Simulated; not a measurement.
Computed with an electronic-structure code on PBE0-D4/def2-TZVP structures; ΔE is electronic, products minus reactants. CBS: MP2 limit from def2 TZ/QZ plus the TZ coupled-cluster correction, frozen cores. DFT in def2-TZVPP. B3LYP here is the variant with VWN-RPA as its local correlation; programs differ in this. HSE06 is defined as in plane-wave codes. No spin–orbit coupling; open shells (•) take unrestricted orbitals. Each species was taken in one conformer, which may not be the lowest.

Reaction (homolysis of the C–Si bond): `CO[SiH2]CO` → `[CH2]O`• + `CO[SiH2]`•

`CO[SiH2]CO`:

Cartesian coordinates in Å:
```
C -1.191 -1.329 -0.782
O -0.953 -0.726 0.469
Si 0.555 -0.272 0.965
C 1.033 1.287 0.026
O 0.014 2.274 0.115
H -2.244 -1.612 -0.831
H -0.583 -2.231 -0.915
H -0.979 -0.644 -1.612
H 1.542 -1.360 0.700
H 0.430 -0.004 2.417
H 1.942 1.722 0.455
H 1.273 1.056 -1.024
H -0.839 1.840 0.018
```

`[CH2]O`•:

```xyz
5

C    -0.082    0.292    0.334
O    -0.001   -0.924   -0.262
H     0.124    0.275    1.394
H     0.089    1.184   -0.258
H    -0.130   -0.828   -1.208
```

`CO[SiH2]`•:

Z-matrix (Å, degrees):
```
C
O 1 1.409
H 1 1.096 2 111.7
H 1 1.091 2 108.2 3 119.4
H 1 1.095 2 111.1 3 -121.5
Si 2 1.645 1 123.9 3 44.7
H 6 1.488 2 105.9 1 -166.8
H 6 1.499 2 109.8 1 -46.7
```

| level | ΔE (kJ/mol) | difference from CCSD(T)/CBS |
| --- | --- | --- |
| LDA (SPW92) | 375.5 | 22.2 |
| PBE-D4 | 327.3 | -26.0 |
| revPBE-D4 | 319.8 | -33.5 |
| BLYP-D4 | 316.9 | -36.4 |
| r2SCAN-D4 | 318.4 | -34.9 |
| B97M-V | 339.9 | -13.4 |
| PBE0-D4 | 331.5 | -21.8 |
| B3LYP-D4 | 326.3 | -27.0 |
| r2SCANh-D4 | 318.8 | -34.5 |
| r2SCAN0-D4 | 319.6 | -33.7 |
| HSE06-D4 | 331.4 | -21.9 |
| BHLYP-D4 | 328.9 | -24.4 |
| CAM-B3LYP-D4 | 332.4 | -20.9 |
| ωB97X-V | 348.9 | -4.4 |
| B2PLYP | 329.1 | -24.2 |
| revPBE | 297.9 | -55.4 |
| BLYP | 299.1 | -54.2 |
| r2SCAN | 315.9 | -37.4 |
| PBE0 | 323.9 | -29.4 |
| B3LYP | 312.7 | -40.6 |
| r2SCANh | 316.2 | -37.1 |
| r2SCAN0 | 316.7 | -36.6 |
| HSE06 | 324.3 | -29.0 |
| CAM-B3LYP | 324.6 | -28.7 |
| LC-ωPBE | 326.1 | -27.2 |
| RPA@PBE/def2-TZVPP | 330.3 | -23.0 |
| HF/def2-SVP | 249.8 | -103.5 |
| MP2/def2-SVP | 340.1 | -13.2 |
| CCSD/def2-SVP | 325.3 | -28.0 |
| CCSD(T)/def2-SVP | 330.2 | -23.1 |
| HF/def2-TZVPP | 244.5 | -108.8 |
| MP2/def2-TZVPP | 355.8 | 2.5 |
| SCS-MP2/def2-TZVPP | 354.8 | 1.5 |
| CCSD/def2-TZVPP | 336.7 | -16.6 |
| CCSD(T)/def2-TZVPP | 343.8 | -9.5 |
| HF/def2-QZVPP | 243.3 | -110.0 |
| SCS-MP2/def2-QZVPP | 360.7 | 7.4 |
| HF/CBS(def2) | 243.1 | -110.2 |
| MP2/CBS(def2) | 365.3 | 12.0 |
| CCSD/CBS(def2) | 346.2 | -7.1 |
| CCSD(T)/CBS | 353.3 | 0 |

Largest T1 diagnostic among the species: 0.016.

At CCSD(T), def2-SVP lies −23.1 kJ/mol from the extrapolated value and def2-TZVPP −9.5 kJ/mol: correlation converges slowly with the basis, and small sets miss more of it in the bonded molecule than in its fragments. From PBE to PBE0 (25 % exact exchange), in def2-TZVPP and without D4, ΔE moves by +5.3 kJ/mol.

CCSD(T)/CBS has its own doubt, a few kJ/mol and more with outer-core shells, so smaller differences from it don't rank the levels.

Wall times of runs on species here (5 to 13 atoms): revPBE-D4/def2-TZVPP single point (3 runs), 1 to 2.8 s each; PBE0-D4/def2-TZVPP single point (3 runs), 1.1 to 3.6 s each; CCSD(T)/def2-SVP single point (3 runs), 0.7 to 6 s each; r2SCAN0-D4/def2-TZVPP single point (3 runs), 2.1 to 6.5 s each; B97M-V/def2-TZVPP single point (3 runs), 4.2 to 12 s each; CCSD(T)/def2-TZVPP single point (3 runs), 10 s to 3.2 min each. They ran on 2 to 4 threads of Arm Neoverse V2 (where recorded). Some hosts were shared with other jobs. The program was a development build.
